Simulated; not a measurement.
The gradient vanishes at this geometry of ScOCl.

```xyz
3

Sc     0.0000     0.0000     0.2476
O      0.0000     0.0000     1.9368
Cl     0.0000     0.0000    -2.1844
```
Charge 0, spin multiplicity 1.

Question: Is this stationary point a minimum or a saddle point for PBE/def2-TZVP, restricted? Give the evidence from the Hessian.

Answer: Saddle of order 2, 129i, 129i cm⁻¹. Vibrational wavenumbers (cm⁻¹): 129i, 129i, 332, 946. The lowest imaginary mode moves mainly O2, Sc1. Stepping along it and relaxing lowers the energy by 26.60 kJ/mol: the bonds are kept, in a shape that is bent, 123° (that point against this one: Cl–Sc 2.36 against 2.43 Å; sorted bond angles differing by up to 57°), and the point group is then Cs (minimum).
